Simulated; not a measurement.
## Two structures, one formula

The two ends of one reaction step of C3H11AlS, singlet (PBE0-D4/def2-TZVP).

A:

```
16
angstrom
Al -0.1572 -0.9613 -0.2039
C 0.9060 1.8145 0.9235
C 0.9611 -0.6028 -1.7580
C -2.0185 -0.4132 0.0053
H 1.1290 0.8699 1.4257
S 0.7225 -2.2777 1.3264
H -0.0909 1.7942 0.4785
H 0.9356 2.6126 1.6650
H 1.6490 2.0017 0.1497
H 0.7808 -1.3510 -2.5376
H 0.7473 0.3755 -2.1975
H 2.0261 -0.6423 -1.5154
H -2.2820 0.4150 -0.6583
H -2.2408 -0.1083 1.0318
H -2.6896 -1.2457 -0.2317
H -0.3783 -2.2809 2.0966
```

B:

```xyz
16
angstrom
Al -0.1304 0.1196 -0.2440
C 0.5665 1.7021 0.7085
C 0.8717 -0.5419 -1.8084
C -2.0585 -0.2730 -0.1116
H 1.9146 -1.2748 1.5625
S 0.6575 -1.7235 1.4077
H 0.3276 2.6157 0.1512
H 0.1301 1.8265 1.7054
H 1.6558 1.6864 0.8217
H 0.5903 -1.5608 -2.0935
H 0.6702 0.0922 -2.6799
H 1.9567 -0.5255 -1.6605
H -2.6242 0.3918 -0.7752
H -2.4596 -0.1164 0.8954
H -2.3055 -1.2962 -0.4126
H 0.2374 -1.1220 2.5334
```

Basis: def2-TZVPP; cores frozen in the correlated methods. B3LYP uses VWN-RPA correlation.

**Question.** Which structure is lower at CCSD(T), and by how much? (To be estimated.)

**Answer.** The calculation gives: A, by 23.03 kcal/mol (electronic energy, against the other). By their contacts, A is a complex of C₂H₇AlS ([CH3][Al]([CH3])[SH]) + CH₄ and B is C₃H₁₁AlS ([CH3][Al]([CH3])([CH3])[SH2]).

All methods give the same order:

```csv
method,E(B) − E(A) (kcal/mol)
SPW92,20.37
PBE-D4,22.59
BLYP-D4,23.34
r2SCAN-D4,23.56
B97M-V,24.90
PBE0-D4,22.94
B3LYP-D4,23.65
r2SCAN0-D4,23.69
BHLYP-D4,24.21
CAM-B3LYP-D4,23.32
wB97X-V,23.09
wB97M-V,23.00
B2PLYP,24.29
PBE-QIDH,23.39
RPA on PBE,22.03
HF,27.31
MP2,23.57
CCSD,23.38
CCSD(T),23.03
```

T1 diagnostic: at most 0.010.

Labels in which every atom is bracketed show which atoms are joined, not bond orders.

For scale, one of the runs: CCSD(T)/def2-TZVPP, 331 basis functions, launched by `dft run in.yaml --threads 8 --pin off --events-out ev --progress --plain --max-ram 19148MiB`. Time: 4.8 min of wall clock on 8 CPU threads of an Arm Neoverse V1; the host was shared. Peak host memory: 14 GiB.
